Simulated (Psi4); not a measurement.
copper atom (Cu), doublet.

Here is a job for Psi4.
```
memory 2 GB

molecule mol {
0 2
  Cu    0.000000    0.000000    0.000000
}

set basis 6-31g**
set reference uks

energy('m06-2x')
print_variables()
```

Question: Estimate the <S^2> that M06-2X/6-31G** returns for this input.

Answer: 0.750

Question: Predict the total energy from M06-2X/6-31G**.

Answer: -1640.040319 Ha

Question: What is the computed number of basis functions (M06-2X/6-31G**)?

Answer: 39

These values belong to the state on which the SCF converged, which isn't shown to be the lowest.
